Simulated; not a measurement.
Consider the cleavage of the Si–Si bond: `C[SiH2][SiH2]S` + `BN[SiH3]` → `BN([SiH3])[SiH2]C` + `[SiH3]S`.

Computed with an electronic-structure code on PBE0-D4/def2-TZVP structures; ΔE is electronic, products minus reactants. CBS: MP2 limit from def2 TZ/QZ plus the TZ coupled-cluster correction, frozen cores. Functionals use def2-TZVPP. B3LYP here is the variant with VWN-RPA as its local correlation; programs differ in this. HSE06 is defined as in plane-wave codes. Each species was taken in one conformer, which may not be the lowest.

```csv
level,ΔE (kcal/mol),difference from CCSD(T)/CBS
PBE-D4,-5.8,5.3
revPBE-D4,-6.7,4.4
BLYP-D4,-9.1,2.0
r2SCAN-D4,-9.0,2.1
B97M-V,-9.0,2.1
PBE0-D4,-7.3,3.8
B3LYP-D4,-10.0,1.1
r2SCANh-D4,-9.3,1.8
r2SCAN0-D4,-9.7,1.4
HSE06-D4,-7.2,3.9
CAM-B3LYP-D4,-11.1,0.0
ωB97X-V,-10.2,0.9
ωB97M-V,-11.5,-0.4
PBE-QIDH,-10.0,1.1
PBE,-5.0,6.1
revPBE,-4.3,6.8
BLYP,-7.5,3.6
r2SCAN,-8.8,2.3
PBE0,-6.7,4.4
B3LYP,-8.9,2.2
r2SCANh,-9.1,2.0
r2SCAN0,-9.5,1.6
HSE06,-6.7,4.4
BHLYP,-11.1,0.0
CAM-B3LYP,-10.5,0.6
LC-ωPBE,-8.6,2.5
RPA@PBE/def2-TZVPP,-11.8,-0.7
HF/def2-SVP,-11.8,-0.7
MP2/def2-SVP,-11.3,-0.2
CCSD/def2-SVP,-10.1,1.0
CCSD(T)/def2-SVP,-10.0,1.1
HF/def2-TZVPP,-13.3,-2.2
MP2/def2-TZVPP,-12.9,-1.8
SCS-MP2/def2-TZVPP,-13.2,-2.1
CCSD(T)/def2-TZVPP,-11.3,-0.2
HF/def2-QZVPP,-13.7,-2.6
MP2/def2-QZVPP,-12.9,-1.8
SCS-MP2/def2-QZVPP,-13.2,-2.1
HF/CBS(def2),-13.8,-2.7
CCSD/CBS(def2),-11.3,-0.2
CCSD(T)/CBS,-11.1,0
```

Largest T1 diagnostic among the species: 0.012.

At CCSD(T), def2-SVP lies +1.1 kcal/mol from the extrapolated value and def2-TZVPP −0.2 kcal/mol. The D4 term adds −1.1 kcal/mol with B3LYP and −0.6 kcal/mol with PBE0; it sums over pairs of atoms, weighted by their polarisabilities, and B3LYP, whose exchange is more repulsive, gets the larger term. Leaving LDA and LC-ωPBE aside and taking each functional with its dispersion term where it has one, the values, not all of them listed here, spread over 6.0 kcal/mol, from BHLYP-D4 to PBE-D4. LDA lies −1.7 kcal/mol from PBE without D4.

CCSD(T)/CBS has its own doubt, a few kJ/mol and more with outer-core shells, so smaller differences from it don't rank the levels.

Wall-clock times of runs on species here (6 to 15 atoms): BLYP-D4/def2-TZVPP single point (4 runs), 0.9 to 2.9 s each on 2 to 4 threads, plus one NVIDIA H100 GPU for one of the runs; PBE0-D4/def2-TZVP vibrational analysis (4 runs), 28 s to 2.6 min each on 2 to 4 threads, plus one NVIDIA H100 GPU for one of the runs. They ran on various AMD EPYC and Arm Neoverse processors (where recorded). Some hosts and some GPUs were shared, so the times are rough. The program was a development build.
